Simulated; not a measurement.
Species: Fm4+. Configuration: [Rn] 5f10. Method: Dirac Kohn-Sham, LB94 model potential, spin-unpolarised, spherical densities, finite nucleus; open shells fill j = l - 1/2 first; Fermi nuclear charge, rms radius 5.89 fm (estimated from 0.836 A^(1/3) + 0.57 fm); computed with a radial shooting solver on a logarithmic mesh with Libxc functionals.

Radial electron density D(r) = 4 pi r^2 rho(r):

r (bohr)   D(r) (e/bohr)
0.0005824          18.69
0.0007893          27.50
0.001061           39.34
0.001438           55.56
0.001949           76.26
0.002621           100.1
0.003552           126.2
0.004814           149.1
0.006524           162.5
0.008771           161.9
0.01189            150.0
0.01611            141.8
0.02166            154.8
0.02935            185.6
0.03978            196.6
0.05392            171.5
0.07249            164.8
0.09824            194.0
0.1331             170.1
0.179              127.5
0.2426             145.3
0.3288             113.3
0.4456             58.55
0.5991             50.98
0.8119             37.20
1.1                21.16
1.479              11.00
2.005              3.495
2.717             0.4923
3.683            0.02241
4.951          0.0002592

D(r) has 4 maxima, at r = 0.00747, 0.0370, 0.105, 0.255 bohr, and minima at 0.0160, 0.0653, 0.183 bohr, inside which lie 2.13, 10.80, 30.30 electrons.

Time and hardware: the calculation behind this took 0.2 s on one thread (processor not recorded).
